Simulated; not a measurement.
Values are calculated unless marked as measured or tabulated.
All-electron atom: Po+ in [Hg] 6p2 5f1 (not the ground configuration). Code: a radial shooting solver on a logarithmic mesh with Libxc functionals. Model: scalar-relativistic Kohn-Sham, PBE, spin-polarised, spherical densities, point nucleus; open shells are filled with parallel spins first (spin-orbit coupling, left out, can overturn this in heavy ions).

Normalised radial functions P(r) = r R(r), r in bohr:

r	5d down	6p up
0.003831	0.0005	0.0099
0.006342	0.0018	0.0214
0.0105	0.0068	0.0438
0.01738	0.0239	0.0793
0.02877	0.0748	0.1124
0.048	0.1954	0.0850
0.07945	0.3519	-0.0585
0.1315	0.2820	-0.1563
0.2177	-0.2635	0.0847
0.3604	-0.5001	0.1882
0.6014	0.4099	-0.2809
0.9954	1.0566	-0.1444
1.648	0.6063	0.5834
2.728	0.1195	0.6516
4.515	0.0058	0.1988
7.534	0.0000	0.0134
12.47	0.0000	0.0001
20.64	0.0000	0.0000

5d down: eigenvalue -46.765 eV, 2 radial nodes at r = 0.177, 0.500 bohr, <r> = 1.16 bohr, 90 % of the charge inside 1.73 bohr. 6p up: eigenvalue -17.573 eV, 4 radial nodes at r = 0.0671, 0.192, 0.453, 1.10 bohr, <r> = 2.49 bohr, 90 % of the charge inside 3.62 bohr.

Cost: the run behind this took 0.49 s of wall time on one thread (processor not recorded).
